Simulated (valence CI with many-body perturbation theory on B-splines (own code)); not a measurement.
**Fm LXXXVII: E2, M1 decay**

Level of theory: configuration interaction combined with many-body perturbation theory (CI+MBPT): four valence electrons over a frozen Dirac-Fock core [Ne], a basis of 11 s, 11 p, 9 d, 7 f, 5 g, 2 h, 1 i functions for each j, with the one-electron correlation potential Σ1, the two-electron term Σ2, the three-electron term Σ3, Breit, model QED; selected CI, second order for the rest (own B-spline code, finite nucleus).

The last digits are not significant, and no measured levels were compared; by estimate large intervals hold to a few tenths of a per cent, small ones and those within an open d or f shell to about a per cent.

Lines 1 to 20 of 20 in falling wavelength, among levels below 34882 × 10³ cm⁻¹, chosen from the decays that carry over 1 % of a level's rate. Wavelengths and rates use the calculated energies. Electric multipoles are in the length gauge, E1 and E2 with the static RPA response of the core. Weak lines are less certain than strong ones. Lines between different terms over intervals too small for the method are left out, as are lines whose strength nearly cancels.

Levels are named by their leading jj configuration (3d3/2^4 stands for four electrons in 3d with j = 3/2), which in mixed levels can hold well under half, so a name can repeat and another be missing. Letters in brackets count levels of one name in rising energy.

```
λ vac (nm)                           Upper                   Lower  Type   A (s⁻¹)  Branch %
    0.8087  (3s 3p1/2 3p3/2 3d5/2) J=4 [a]  (3s 3p1/2^2 3d5/2) J=3    M1  1.83e+10       8.5
    0.7962      (3s 3p1/2 3p3/2 3d3/2) J=0  (3s 3p1/2^2 3d3/2) J=1    M1  1.88e+10       5.4
    0.7947  (3s 3p1/2 3p3/2 3d3/2) J=1 [a]  (3s 3p1/2^2 3d3/2) J=1    M1  1.77e+10       1.6
    0.7916      (3s 3p1/2 3p3/2 3d5/2) J=5  (3s 3p1/2^2 3d5/2) J=3    E2  1.61e+09       3.3
    0.7850          (3s^2 3p3/2 3d5/2) J=4  (3s^2 3p1/2 3d5/2) J=3    M1  1.75e+10      46.0
    0.7850          (3s^2 3p3/2 3d5/2) J=4  (3s^2 3p1/2 3d5/2) J=3    E2  6.92e+08       1.8
    0.7832      (3s 3p1/2 3p3/2 3d3/2) J=4  (3s 3p1/2^2 3d3/2) J=2    E2  1.80e+09       1.2
    0.7831          (3s^2 3p3/2 3d5/2) J=4  (3s^2 3p1/2 3d5/2) J=2    E2  1.27e+09       3.3
    0.7789          (3s^2 3p1/2 3p3/2) J=1      (3s^2 3p1/2^2) J=0    M1  2.30e+10     100.0
    0.7753          (3s^2 3p3/2 3d5/2) J=2  (3s^2 3p1/2 3d5/2) J=2    M1  1.37e+10       1.1
    0.7730          (3s^2 3p1/2 3p3/2) J=2      (3s^2 3p1/2^2) J=0    E2  1.73e+09     100.0
    0.7727              (3s^2 3p3/2^2) J=2  (3s^2 3p1/2 3p3/2) J=2    M1  1.76e+10      18.0
    0.7727              (3s^2 3p3/2^2) J=2  (3s^2 3p1/2 3p3/2) J=2    E2  3.04e+09       3.1
    0.7669              (3s^2 3p3/2^2) J=2  (3s^2 3p1/2 3p3/2) J=1    M1  1.76e+10      18.0
    0.7669              (3s^2 3p3/2^2) J=2  (3s^2 3p1/2 3p3/2) J=1    E2  1.33e+09       1.4
    0.7587              (3s^2 3p3/2^2) J=0  (3s^2 3p1/2 3p3/2) J=2    E2  4.67e+09       6.1
    0.7530              (3s^2 3p3/2^2) J=0  (3s^2 3p1/2 3p3/2) J=1    M1  3.67e+10      47.6
    0.5646      (3s 3p1/2 3p3/2 3d3/2) J=4  (3s^2 3p1/2 3p3/2) J=2    E2  5.41e+09       3.6
    0.5592          (3s 3p1/2^2 3d3/2) J=2      (3s^2 3p1/2^2) J=0    E2  6.93e+09       5.3
    0.4814          (3s 3p1/2^2 3d5/2) J=2      (3s^2 3p1/2^2) J=0    E2  2.53e+10       1.7
```

Cost: the calculation behind this took 3 min of wall time on one thread of Arm Neoverse V2. The host was shared, so the time is rough.
